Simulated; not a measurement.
Reactions of C2H9BGe (`[BH2][GeH]([CH3])[CH3]`).

Gas-phase electronic energies from the program, PBE0-D4/def2-TZVP geometries. CCSD(T)/CBS adds triple-zeta CCSD(T) − MP2 to the extrapolated MP2 energy (def2 sets, frozen cores). This one scheme is used for every species. Elements past krypton have def2 core potentials. For Br, Ge, Se, W outer-core shells are correlated without core-valence functions, which leaves a few kJ/mol of doubt a bond. Scalar relativity is left out up to krypton. Each species was taken in one conformer, which may not be the lowest.

Q: Order these by ΔE at CCSD(T)/CBS, lowest first. (Best estimate.)
A. `[BH2][GeH]([CH3])[CH3]` + `BNC` → `BN(B)C` + `[CH3][GeH2][CH3]`
B. `[BH2][GeH]([CH3])[CH3]` + `[GeH3][SeH]` → `C[Se][GeH3]` + `[BH2][GeH2][CH3]`
C. `[BH2][GeH]([CH3])[CH3]` + `O[SiH](O)F` → `BO[SiH](O)F` + `[CH3][GeH2][CH3]`
D. `[BH2][GeH]([CH3])[CH3]` + `[NH2][GeH3]` → `B[NH][GeH3]` + `[CH3][GeH2][CH3]`
E. `[BH2][GeH]([CH3])[CH3]` + `F[SiH2]C(F)[SiH3]` → `[CH3][GeH]([CH3])[SiH3]` + `BC(F)[SiH2]F`
F. `[BH2][GeH]([CH3])[CH3]` + `[NH2][Al]([Br])[Br]` → `[BH2][GeH]([CH3])[NH2]` + `[CH3][Al]([Br])[Br]`
G. `[BH2][GeH]([CH3])[CH3]` + `C[N](C)[W]([OH])(=[S])=[S]` → `[BH2][GeH]([CH3])[OH]` + `C[N](C)[W]([CH3])(=[S])=[S]`
H. `[BH2][GeH]([CH3])[CH3]` + `C[NH][GeH3]` → `B[N](C)[GeH3]` + `[CH3][GeH2][CH3]`

A: H (-174.3 kJ/mol), D (-164.2 kJ/mol), C (-145.8 kJ/mol), A (-113.8 kJ/mol), E (-61.4 kJ/mol), B (+34.0 kJ/mol), G (+48.0 kJ/mol), F (+73.0 kJ/mol).

Largest T1 diagnostic: 0.021, for `C[N](C)[W]([OH])(=[S])=[S]`.

Wall-clock times of runs on species here (6 to 16 atoms): PBE0-D4/def2-TZVP relaxation (22 runs), 4.7 s to 2 min each on 2 to 4 threads, plus one NVIDIA H100 GPU for 4 of the runs; PBE0-D4/def2-TZVP vibrational analysis (18 runs), 28 s to 4.2 min each on 2 to 4 threads, plus one NVIDIA H100 GPU for 3 of the runs. They ran on various AMD EPYC, Arm Neoverse and Intel Xeon processors (where recorded). Some hosts and some GPUs were shared, so the times are rough. The program was a development build.
